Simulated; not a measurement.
```yaml
crystal:
  periodic: [false, false, false]
  atoms:
    - {symbol: Ge, position_ang: [2.274005, -0.287652, -1.499163]}
    - {symbol: Ge, position_ang: [1.640240, -1.420850, 0.566894]}
    - {symbol: Ge, position_ang: [1.050895, 0.245244, 2.252536]}
    - {symbol: Si, position_ang: [-0.646081, 1.671613, 1.344818]}
    - {symbol: Ge, position_ang: [-2.400917, 0.328058, 0.408884]}
    - {symbol: Ge, position_ang: [-1.970075, -0.315916, -1.905640]}
    - {symbol: H, position_ang: [1.290561, 0.880039, -1.781034]}
    - {symbol: H, position_ang: [2.252882, -1.253864, -2.713113]}
    - {symbol: H, position_ang: [3.701579, 0.306316, -1.355407]}
    - {symbol: H, position_ang: [0.400795, -2.325834, 0.316339]}
    - {symbol: H, position_ang: [2.802376, -2.330792, 1.055395]}
    - {symbol: H, position_ang: [0.510125, -0.455439, 3.532458]}
    - {symbol: H, position_ang: [2.315218, 1.060850, 2.649052]}
    - {symbol: H, position_ang: [-1.204241, 2.579894, 2.411457]}
    - {symbol: H, position_ang: [-0.050480, 2.534498, 0.261562]}
    - {symbol: H, position_ang: [-2.585010, -0.954967, 1.270080]}
    - {symbol: H, position_ang: [-3.747949, 1.106728, 0.447146]}
    - {symbol: H, position_ang: [-0.776722, -1.303210, -1.998384]}
    - {symbol: H, position_ang: [-1.635233, 0.940904, -2.751525]}
    - {symbol: H, position_ang: [-3.221968, -1.005597, -2.512368]}
basis:
  gaussian: {orbitals: def2-TZVP, initial_orbitals: start.molden}
total_charge: 1
magnetization: {spin_polarized: true, initial_magnetization: 1}
hamiltonian: {xc: {name: wB97M-V}}
scf: {omitted_lower_state_checks: [starts]}
output: {orbitals: {seedname: orbitals}}
```

The file start.molden holds the orbitals of an earlier run on this structure, at another level or in another basis.

```sh
$ dft run in.yaml --threads 4 --pin off --events-out ev --progress --plain --max-ram 6963MiB
```

Problem. Does this run fit into the memory that it is given?

Solution. No. It has 361 basis functions, and the program plans for 10 GiB where 7 GiB are given.

Run time: the wB97M-V/def2-TZVP single point behind this (20 atoms in its input) lasted 6 s of wall time on 4 threads of Arm Neoverse V1. The host was shared, and the program was a development build.
